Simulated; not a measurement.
All-electron atom: the erbium ion Er4+ in [Xe] 4f10. Calculated with a radial shooting solver on a logarithmic mesh with Libxc functionals: Dirac Kohn-Sham, HCTH/407, spin-unpolarised, spherical densities, finite nucleus; open shells fill j = l - 1/2 first; Fermi nuclear charge, rms radius 5.2516 fm.

X-ray form factor f0, the Fourier transform of the density (f0(0) = 64):

sin(theta)/lambda (1/angstrom),f0 (electrons)
0.05,63.453
0.1,61.885
0.15,59.493
0.2,56.542
0.25,53.309
0.3,50.026
0.4,43.893
0.5,38.696
0.6,34.377
0.8,27.608
1,22.697
1.25,18.653
1.5,16.124
2,12.630

Cost: the calculation behind this took 0.26 s of wall time on one thread (processor not recorded).
